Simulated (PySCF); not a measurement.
Molecule: SMILES FC(F)/C=C\[C@@H]1CO1, C₅H₆F₂O.

Bonds (- single, = double, # triple, : aromatic): F1-C2, C2-F3, C2-C4, C4=C5, C5-C6, C6-C7, C7-O8, O8-C6. C2 carries H9; C4 carries H10; C5 carries H11; C6 carries H12; C7 carries H13, H14. Stereochemistry as in FC(F)/C=C\[C@@H]1CO1. H14 is cis to C5 on the ring; H13 is trans to C5 on the ring.

Frames of a GFN2-xTB Langevin trajectory at 600 K; GIAO PBE0/pcSseg-1 shieldings in PySCF 2.14, gas phase, non-relativistic; equivalent atoms averaged within each frame.

References, each an isolated molecule treated in the same way: 19F (σ = 170.95 ppm) against CFCl3; 13C (σ = 186.93 ppm), 1H (σ = 31.72 ppm) vs TMS; 17O (σ = 336.08 ppm) vs H2O. The references are static minima.

Task: How do the shifts (ppm) fluctuate along the trajectory?

Result: 
```
         time (fs)      F1      F3     C5     C4     C2    C7    C6    O8    H9   H11
               250  -102.1  -139.2  157.9  133.9  116.4  47.2  46.9  32.5  7.66  6.62
               425  -133.1  -135.0  134.3  135.0  114.4  57.9  39.5  15.1  7.66  6.30
               625  -124.3  -124.2  145.6  128.2  121.9  68.2  55.2  46.9  6.49  6.21
               800  -114.0  -125.9  155.6  143.8  123.2  55.6  45.9  64.9  6.93  7.26
              1000  -109.3  -132.0  134.8  144.3  118.7  61.4  54.1  83.0  7.36  7.33
    mean of frames  -116.5  -131.3  145.6  137.0  118.9  58.1  48.3  48.5  7.22  6.74
standard deviation    12.3     6.3   11.1    6.9    3.7   7.7   6.4  26.6  0.51  0.53
```

5 frames give an uncertainty of the mean of about the standard deviation over 2.2 at best, since frames this close in time may not be independent; classical motion lacks zero-point vibration, and the reference would need the same averaging.

Time and hardware: 5 timed runs behind this (PBE0/pcSseg-1 NMR shielding; inputs of 14 atoms) took 47 to 57 s of wall time each (median 54 s), on one thread of Intel Xeon at 2.5 GHz. The hosts were shared, so the times are rough.
